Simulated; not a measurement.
Results of a calculation; reference values are marked as such.
Coulomb parameter of the 6d shell of neutral meitnerium in the model configuration [Rn] 5f14 6d8 7s1, as a second difference U = [E(n + 0.5) + E(n - 0.5) - 2 E(n)] / (0.5)^2 with all orbitals relaxed. "Bare": the charge of the atom changes with n. "Screened": the 7s shell takes up the change at fixed total charge, which measures U(6d,6d) + U(7s,7s) - 2 U(6d,7s). Level of theory: Dirac Kohn-Sham, PBE, spin-unpolarised, spherical densities, finite nucleus; open shells are shared between the two j in proportion to 2j + 1; Fermi nuclear charge, rms radius 6.02 fm (estimated from 0.836 A^(1/3) + 0.57 fm) (a radial shooting solver on a logarithmic mesh with Libxc functionals).

case,configuration,E - E(n) (eV)
start,[Rn] 5f14 6d8 7s1,0.000
bare +0.5,[Rn] 5f14 6d8.5 7s1,-1.621
bare -0.5,[Rn] 5f14 6d7.5 7s1,3.650
screened +0.5,[Rn] 5f14 6d8.5 7s0.5,1.282
screened -0.5,[Rn] 5f14 6d7.5 7s1.5,-1.198

U(bare) = 8.116 eV, U(screened by 7s) = 0.333 eV. The step up makes a negative ion, whose loosely bound charge lowers the bare value.

Timing: 5 timed runs behind this took 0.3 to 0.56 s of wall time each (median 0.31 s), on one thread (processor not recorded).
